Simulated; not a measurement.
Zn2+, 28 electrons, occupied as [Ne] 3s1 3p6 3d10 4p1 (not the ground configuration). Calculated with a radial shooting solver on a logarithmic mesh with Libxc functionals: scalar-relativistic Kohn-Sham, r2SCAN, spin-polarised, spherical densities, finite nucleus; open shells are filled with parallel spins first; meta-GGA in the generalised Kohn-Sham scheme; Fermi nuclear charge, rms radius 3.9283 fm.

X-ray form factor f0, the Fourier transform of the density (f0(0) = 28):

sin(theta)/lambda (1/angstrom)  f0 (electrons)
0.05                                    27.635
0.1                                     26.650
0.15                                    25.279
0.2                                     23.724
0.25                                    22.103
0.3                                     20.472
0.4                                     17.330
0.5                                     14.551
0.6                                     12.271
0.8                                      9.173
1                                        7.465
1.25                                     6.273
1.5                                      5.443
2                                        4.020

Cost: the run behind this took 0.14 s of wall time on one thread (processor not recorded).
